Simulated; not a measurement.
Task: Coulomb parameter of the 4f shell of the erbium ion Er2+ in the model configuration [Xe] 4f10 5d2, as a second difference U = [E(n + 1) + E(n - 1) - 2 E(n)] / (1)^2 with all orbitals relaxed. "Bare": the charge of the atom changes with n. "Screened": the 5d shell takes up the change at fixed total charge, which measures U(4f,4f) + U(5d,5d) - 2 U(4f,5d). All-electron calculation, scalar-relativistic Kohn-Sham, LDA (Slater exchange, Perdew-Wang correlation), spin-unpolarised, spherical densities, finite nucleus; Fermi nuclear charge, rms radius 5.2516 fm. Program: a radial shooting solver on a logarithmic mesh with Libxc functionals. Estimate both.

Result: U(bare) = 18.567 eV, U(screened by 5d) = 5.960 eV, against the Slater integral F0(4f,4f) = 34.364 eV with frozen orbitals.

Cost: 5 timed runs behind this needed 0.12 to 0.14 s of wall time each (median 0.13 s), on one thread (processor not recorded).
